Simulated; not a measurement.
C₄H₁₄Al₂O₂, charge +1, doublet, at a GFN2-xTB geometry of the parent state (such geometries of metal compounds can be far from the true shape) (a state made from the parent by changing its charge; the spin is typed, not shown lowest); PBE/STO-3G run with an electronic-structure code.

Here is a job for the program.
Input:
```yaml
crystal:
  periodic: [false, false, false]
  atoms:
    - {symbol: Al, position_ang: [1.39945989, 0.03024722, -0.00093552]}
    - {symbol: Al, position_ang: [-1.39945989, -0.03024722, 0.00093552]}
    - {symbol: O, position_ang: [-0.02594587, 1.20046310, 0.00049791]}
    - {symbol: H, position_ang: [-0.04655351, 2.15390639, -0.00009484]}
    - {symbol: C, position_ang: [2.32675737, 0.04789795, 1.76131640]}
    - {symbol: H, position_ang: [2.99709786, -0.81021845, 1.85383065]}
    - {symbol: H, position_ang: [1.68453308, 0.03902273, 2.64616284]}
    - {symbol: H, position_ang: [2.96914623, 0.92740210, 1.85077888]}
    - {symbol: C, position_ang: [2.32429823, 0.05262761, -1.76442556]}
    - {symbol: H, position_ang: [3.00396762, -0.79830224, -1.85477182]}
    - {symbol: H, position_ang: [2.95681205, 0.93890324, -1.85781076]}
    - {symbol: H, position_ang: [1.68110833, 0.03372054, -2.64841273]}
    - {symbol: O, position_ang: [0.02594587, -1.20046310, -0.00049791]}
    - {symbol: H, position_ang: [0.04655351, -2.15390639, 0.00009484]}
    - {symbol: C, position_ang: [-2.32429823, -0.05262761, 1.76442556]}
    - {symbol: H, position_ang: [-2.95681205, -0.93890324, 1.85781076]}
    - {symbol: H, position_ang: [-3.00396762, 0.79830224, 1.85477182]}
    - {symbol: H, position_ang: [-1.68110833, -0.03372054, 2.64841273]}
    - {symbol: C, position_ang: [-2.32675737, -0.04789795, -1.76131640]}
    - {symbol: H, position_ang: [-2.96914623, -0.92740210, -1.85077888]}
    - {symbol: H, position_ang: [-1.68453308, -0.03902273, -2.64616284]}
    - {symbol: H, position_ang: [-2.99709786, 0.81021845, -1.85383065]}
basis:
  gaussian:
    orbitals: STO-3G
hamiltonian:
  xc: pbe
total_charge: 1
magnetization: {spin_polarized: true, initial_magnetization: 1}
```

Question: Write the output that the program gives for this input, abridged.

Answer: 
```
Functional definition: PBE
809 factors; integrals over basis functions are off by at most 7.7e-5 eV
mean field evaluation 1: about -21374.8552 eV, gradient 3.0e1 eV
mean field evaluation 2: about -21370.5616 eV, gradient 4.1e1 eV
mean field evaluation 4: about -21380.0558 eV, gradient 2.4e0 eV
mean field evaluation 8: about -21379.9066 eV, gradient 1.1e-1 eV
mean field evaluation 16: about -21379.9067 eV, gradient 2.0e-4 eV
mean field evaluation 32: about -21378.0583 eV, gradient 1.7e-5 eV
mean field evaluation 64: about -21376.6346 eV, gradient 1.4e1 eV
mean field -21379.90665537 eV, -785.6970777635 hartree, gradient 6.0e-6 eV, S^2 0.751318; 7 other end points of the search recorded, 0 dependent functions left out
reference -21379.90669615 eV, -785.6970792622 hartree; 40, 39 occupied and 22, 23 virtual orbitals, 809 factors
Total energy: -21379.90669615 eV, -785.6970792622 hartree
```
